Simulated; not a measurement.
Program: an electronic-structure code.

Input file:

```yaml
crystal:
  periodic: [false, false, false]
  atoms:
    - { symbol: Si, position_ang: [-0.218862, 0.067156, 0.111866] }
    - { symbol: F, position_ang: [-0.240109, -0.017288, 1.848593] }
    - { symbol: H, position_ang: [1.250521, 0.00206, -0.224986] }
    - { symbol: "N", position_ang: [-0.864175, 1.485823, -0.651392] }
    - { symbol: C, position_ang: [-2.320887, 1.628812, -0.919517] }
    - { symbol: H, position_ang: [-2.808827, 0.630114, -0.77211] }
    - { symbol: H, position_ang: [-2.815701, 2.403312, -0.281769] }
    - { symbol: H, position_ang: [-2.458254, 1.928933, -1.991758] }
    - { symbol: C, position_ang: [-0.072849, 2.660321, -0.958508] }
    - { symbol: H, position_ang: [-0.222229, 2.971459, -2.028874] }
    - { symbol: H, position_ang: [-0.340022, 3.534137, -0.303376] }
    - { symbol: H, position_ang: [1.012558, 2.42155, -0.828764] }
    - { symbol: O, position_ang: [-1.268116, -1.151922, -0.42015] }
    - { symbol: C, position_ang: [-1.509422, -2.418605, 0.28057] }
    - { symbol: H, position_ang: [-1.782349, -2.256133, 1.321734] }
    - { symbol: H, position_ang: [-2.359735, -2.923331, -0.247569] }
    - { symbol: H, position_ang: [-0.620994, -3.065261, 0.24643] }
basis:
  gaussian: { orbitals: "6-31G" }
hamiltonian:
  xc: pbe
  dispersion: d4
md:
  timestep: 0.5
  n_steps: 25
  ensemble: nvt_nose_hoover
  temperature: 400.0
  initial_velocities: maxwell_boltzmann
  seed: 750626
  nose_hoover: { tau: 300.0, chain_length: 1 }
  dt: 0.5
```

Command:

```bash
$ dft run input.yaml --threads 1 --pin off --max-ram 2048MiB --backend cpu --events-out ev --progress --plain --runs-dir out
```

Does this input run?

The program refused the input.

```
Error: YAML parse error: error: line 34 column 3: unknown field `dt`, expected one of timestep, n_steps, ensemble, temperature, temperature_schedule, friction, pressure, stress_2d, fix_cell, beads, quantum_up_to, nose_hoover, initial_velocities, initial_site_velocities, seed, constraints, density_extrapolation, masses
  --> <input>:34:3
   |
32 |   seed: 750626
33 |   nose_hoover: { tau: 300.0, chain_length: 1 }
34 |   dt: 0.5
   |   ^ unknown field `dt`, expected one of timestep, n_steps, ensemble, temperature, temperature_schedule, friction, pressure, stress_2d, fix_cell, beads, quantum_up_to, nose_hoover, initial_velocities, initial_site_velocities, seed, constraints, density_extrapolation, masses
```

Time and hardware: the PBE-D4/6-31G dynamics run behind this (17 atoms in its input) lasted 0.02 s of wall time on one thread of Arm Neoverse V2. The host was shared with other jobs. The program was a development build.
